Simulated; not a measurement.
Rn III, configuration [Hg] 6p4. Method: Dirac Kohn-Sham, PBE, spin-unpolarised, spherical densities, finite nucleus; open shells are shared between the two j in proportion to 2j + 1; Fermi nuclear charge, rms radius 5.6915 fm; computed with a radial shooting solver on a logarithmic mesh with Libxc functionals.

Unscreened Slater integrals over Kohn-Sham orbitals (cm^-1). Large and small components are both included. Empty in this configuration: 7s1/2.

integral,value
"F0(6p3/2,6p3/2)",85263
"F2(6p3/2,6p3/2)",46703
"F0(6p3/2,6p1/2)",89675
"G2(6p3/2,6p1/2)",47235
"F0(6p3/2,6s1/2)",94392
"G1(6p3/2,6s1/2)",56392
"F0(6p3/2,5d5/2)",104560
"F2(6p3/2,5d5/2)",33380
"G1(6p3/2,5d5/2)",10842
"G3(6p3/2,5d5/2)",9920.4
"F0(6p3/2,7s1/2)",56039
"G1(6p3/2,7s1/2)",7690.4
"F0(6p1/2,6p1/2)",95190
"F0(6p1/2,6s1/2)",101260
"G1(6p1/2,6s1/2)",68667
"F0(6p1/2,5d5/2)",115020
"G3(6p1/2,5d5/2)",14913
"F0(6p1/2,7s1/2)",57023
"G1(6p1/2,7s1/2)",5246.9
"F0(6s1/2,6s1/2)",109070
"F0(6s1/2,5d5/2)",128410
"G2(6s1/2,5d5/2)",25400
"F0(6s1/2,7s1/2)",58098
"G0(6s1/2,7s1/2)",3036.1
"F0(5d5/2,5d5/2)",181650
"F2(5d5/2,5d5/2)",95905
"F4(5d5/2,5d5/2)",64712
"F0(5d5/2,7s1/2)",61011
"G2(5d5/2,7s1/2)",2946.0
"F0(7s1/2,7s1/2)",46975

Timing: the run behind this needed 0.23 s of wall time on one thread (processor not recorded).
